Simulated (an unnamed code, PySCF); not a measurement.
Tl(NC)3 in two programs

Tl(NC)3 (singlet), relaxed with PySCF 2.14.0, RKS PBE, Tl def2-SVP with ECP60, N def2-SVP, C def2-SVP; non-relativistic Hamiltonian with scalar-relativistic core potentials where named; density fitting; no spin-orbit coupling:

```xyz
7

Tl    0.0000    0.0000    0.0000
N     2.1370    0.0000    0.0000
C     3.3320    0.0000    0.0000
N    -1.0685    1.8507    0.0000
C    -1.6660    2.8856    0.0000
N    -1.0685   -1.8507    0.0000
C    -1.6660   -2.8855    0.0000
```

There the HOMO–LUMO gap is 2.37 eV. 

The same geometry by the unnamed code (PBE, PAW, a periodic box with 9 Å of vacuum):

```json
{"spin-orbit coupling": "without", "gap (eV)": "2.43", "largest force component (eV/Å)": "0.91"}
```

Q: What does the run with spin-orbit coupling give?

A: gap (eV): 2.44, largest force component (eV/Å): 0.90. It took 30 s on 2 threads of Arm Neoverse V1, with other jobs on the host, peak memory 2.3 GiB.

The spin-orbit runs use fully relativistic datasets of their own, so changes of a few hundredths of an eV needn't come from the coupling.
